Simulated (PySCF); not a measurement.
# MP2, SCS-MP2 and SOS-MP2 from spin components

System: trisilane (H8Si3), singlet, geometry from GFN2-xTB. Level: MP2/STO-3G (PySCF). Sums are taken with unrounded values, so a last digit can differ.

Input for PySCF:
```python
from pyscf import gto, scf, mp

mol = gto.M(
    atom='''
Si    1.844347    0.778114   -0.032315
Si    0.164165   -0.812706   -0.092287
Si   -1.998435   -0.015297    0.118937
H     3.199017    0.233124   -0.147584
H     1.701845    1.753556   -1.117068
H     1.816064    1.543718    1.217351
H     0.413797   -1.824509    0.949779
H     0.276432   -1.592490   -1.337797
H    -2.320290    0.952466   -0.933897
H    -2.193734    0.681556    1.393588
H    -3.034216   -1.048978    0.054940
''',
    basis='sto-3g',
    charge=0,
    spin=0,
    verbose=4,
)

mf = scf.RHF(mol)
mf.kernel()

pt = mp.MP2(mf, frozen=15)
pt.kernel()
print('E(MP2) = %.10f' % pt.e_tot)
mf.analyze()
```

It gave an SCF energy of -861.488436 Eh, a same-spin correlation energy of -0.004693 Eh and an opposite-spin one of -0.113484 Eh.

**Question.** Work out the MP2, SCS-MP2 (6/5 and 1/3) and SOS-MP2 (1.3 and 0) correlation and total energies.

**Answer.** MP2: -0.113484 + (-0.004693) = -0.118177 Eh, total -861.606613 Eh, as the program printed. SCS-MP2: 1.2 × (-0.113484) + (-0.004693)/3 = -0.137745 Eh, total -861.626181 Eh. SOS-MP2: 1.3 × (-0.113484) = -0.147529 Eh, total -861.635965 Eh. Opposite spins carry 96 % of the MP2 correlation; same-spin pairs are already kept apart by exchange.
